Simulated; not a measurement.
**Energy profile**

The step: CH₆Si ([CH3][SiH3]) + NH₃ + HF → CH₇NSi ([CH3][SiH2][NH2]) + HF + H₂; bonds formed: Si1–N7, H2–H8, H6–F9; bonds broken: Si1–H2, H6–N7, H8–F9 (atoms numbered as in the saddle structure below).

```xyz
14
angstrom
Si -0.6658 -0.2836 -0.5700
H 0.8601 -1.2400 -0.0205
H -1.0224 -1.6338 -1.0719
H -1.9889 0.4400 -0.7506
C 0.5425 0.8372 -1.4409
H 0.2037 0.0181 1.6897
N -0.7928 -0.0950 1.3135
H 1.3472 -0.7960 0.7036
F 1.6836 -0.1767 1.6537
H 0.0354 1.5088 -2.1358
H 1.2957 0.2490 -1.9681
H 1.0744 1.4363 -0.6964
H -1.3990 0.6783 1.5680
H -1.1739 -0.9424 1.7255
```

Electronic energies by CCSD(T) at an estimated basis limit (MP2 extrapolated from triple and quadruple zeta, plus CCSD(T) − MP2 in triple zeta), on PBE0-D4/def2-TZVP structures; CH₁₀FNSi, closed shell; no counterpoise correction. Program: an electronic-structure code. Basis: def2-TZVPP and def2-QZVPP. Cores are frozen in the correlated methods. Extrapolation: Hartree–Fock as exp(−7.88 √X), correlation as X^−2.97.

**Question.** Give the profile in eV, counted from the separated reactants. (An estimate is asked for; the value comes from the calculation.)

**Answer.** The calculation gives:
| point | eV |
| --- | --- |
| separated: CH₆Si (linked as [CH3][SiH3]; Si1, H2, H3, H4, C5, H10, H11, H12; singlet) + NH₃ (H6, N7, H13, H14; singlet) + HF (H8, F9; singlet) | 0.000 |
| start structure | -0.661 |
| saddle | 0.921 |
| end structure | -0.781 |
| separated: CH₇NSi (linked as [CH3][SiH2][NH2]; Si1, H3, H4, C5, N7, H10, H11, H12, H13, H14; singlet) + H₂ (H2, H8; singlet) + HF (H6, F9; singlet) | -0.275 |

The T1 diagnostic stays at or below 0.012.

For scale, one of the runs: CCSD(T)/def2-TZVPP, 275 basis functions, launched by `dft run in.yaml --threads 8 --pin off --events-out ev --progress --plain --max-ram 19148MiB`. Hardware: 8 CPU threads of an Arm Neoverse V2, shared host. Wall time 120 s; peak host memory 7.7 GiB.
